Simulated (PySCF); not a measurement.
Isomers of C5H10O2Si2.

All values: PBE0/pcSseg-1 (PySCF) at GFN2-xTB geometries, gas phase, one conformer each.

(1) Rank by HOMO energy, lowest first.
A. `[CH2:1]=[CH:2][O:3]/[C:4]([SiH3:5])=[C:6](/[SiH3:7])[CH:8]=[O:9]` with C1–C2–O3–C4 160°, C2–O3–C4–Si5 155°, C4–C6–C8–O9 169°
B. `[CH3:1][CH2:2][Si@H:3]1[C:4](=[O:5])[CH:6]=[C:7]1[O:8][SiH3:9]` with C1–C2–Si3–C4 -153°, C6–C7–O8–Si9 1°
C. `[CH2:1]=[C:2]([CH3:3])[Si@@H:4]1[CH2:5][SiH2:6][C:7](=[O:8])[O:9]1` with C1–C2–Si4–C5 103°
D. `[CH:1]#[C:2][C:3](=[O:4])[O:5][Si@@H:6]([CH3:7])[CH2:8][SiH3:9]` with C2–C3–O5–Si6 180°, C3–O5–Si6–C7 65°, O5–Si6–C8–Si9 53°

(2) Rank by LUMO energy, lowest first.
A. `[CH:1]#[C:2][C:3](=[O:4])[O:5][Si@@H:6]([CH3:7])[CH2:8][SiH3:9]` with C2–C3–O5–Si6 180°, C3–O5–Si6–C7 65°, O5–Si6–C8–Si9 53°
B. `[CH2:1]=[CH:2][O:3]/[C:4]([SiH3:5])=[C:6](/[SiH3:7])[CH:8]=[O:9]` with C1–C2–O3–C4 160°, C2–O3–C4–Si5 155°, C4–C6–C8–O9 169°
C. `[CH2:1]=[C:2]([CH3:3])[Si@@H:4]1[CH2:5][SiH2:6][C:7](=[O:8])[O:9]1` with C1–C2–Si4–C5 103°
D. `[CH3:1][CH2:2][Si@H:3]1[C:4](=[O:5])[CH:6]=[C:7]1[O:8][SiH3:9]` with C1–C2–Si3–C4 -153°, C6–C7–O8–Si9 1°
E. `[CH3:1][C:2](=[O:3])[O:4][C@H:5]1[CH:6]=[CH:7][SiH2:8][SiH2:9]1` with C1–C2–O4–C5 180°, C2–O4–C5–C6 -159°, O4–C5–C6–C7 148°, C6–C7–Si8–Si9 -11°, C7–Si8–Si9–C5 16°, O4–C5–Si9–Si8 -145°

Answers

(1) D (-8.31 eV), C (-7.37 eV), A (-7.21 eV), B (-6.30 eV).

(2) B (-2.08 eV), A (-1.44 eV), D (-1.06 eV), C (-0.56 eV), E (-0.40 eV).

All values together:

| SMILES | μ (D) | HOMO (eV) | LUMO (eV) | lowest IAO charge (e) | highest IAO charge (e) | lowest Hirshfeld charge (e) | highest Hirshfeld charge (e) |
| --- | --- | --- | --- | --- | --- | --- | --- |
| C#CC(=O)O[Si@@H](C)C[SiH3] | 2.10 | -8.31 | -1.44 | -0.841 (C) | +1.121 (Si) | -0.251 (C) | +0.432 (Si) |
| C=C(C)[Si@@H]1C[SiH2]C(=O)O1 | 4.83 | -7.37 | -0.56 | -0.861 (C) | +1.115 (Si) | -0.260 (O) | +0.424 (Si) |
| CC(=O)O[C@H]1C=C[SiH2][SiH2]1 | 2.23 | -7.34 | -0.40 | -0.472 (C) | +0.533 (C) | -0.222 (O) | +0.225 (C/Si) |
| C=CO/C([SiH3])=C(/[SiH3])C=O | 2.89 | -7.21 | -2.08 | -0.412 (O) | +0.615 (Si) | -0.217 (O) | +0.317 (Si) |
| CC[Si@H]1C(=O)C=C1O[SiH3] | 4.11 | -6.30 | -1.06 | -0.549 (O) | +0.866 (Si) | -0.266 (O) | +0.406 (Si) |

Conformers: `[CH:1]#[C:2][C:3](=[O:4])[O:5][Si@@H:6]([CH3:7])[CH2:8][SiH3:9]` with C2–C3–O5–Si6 180°, C3–O5–Si6–C7 65°, O5–Si6–C8–Si9 53°; `[CH2:1]=[C:2]([CH3:3])[Si@@H:4]1[CH2:5][SiH2:6][C:7](=[O:8])[O:9]1` with C1–C2–Si4–C5 103°; `[CH3:1][C:2](=[O:3])[O:4][C@H:5]1[CH:6]=[CH:7][SiH2:8][SiH2:9]1` with C1–C2–O4–C5 180°, C2–O4–C5–C6 -159°, O4–C5–C6–C7 148°, C6–C7–Si8–Si9 -11°, C7–Si8–Si9–C5 16°, O4–C5–Si9–Si8 -145°; `[CH2:1]=[CH:2][O:3]/[C:4]([SiH3:5])=[C:6](/[SiH3:7])[CH:8]=[O:9]` with C1–C2–O3–C4 160°, C2–O3–C4–Si5 155°, C4–C6–C8–O9 169°; `[CH3:1][CH2:2][Si@H:3]1[C:4](=[O:5])[CH:6]=[C:7]1[O:8][SiH3:9]` with C1–C2–Si3–C4 -153°, C6–C7–O8–Si9 1°.

Run times: 5 timed runs behind this (PBE0/pcSseg-1 NMR shielding; inputs of 19 atoms) took 45 s to 2.1 min of wall time each (median 60 s), on one thread of various Arm Neoverse and Intel Xeon processors. The hosts were shared, so the times are rough.
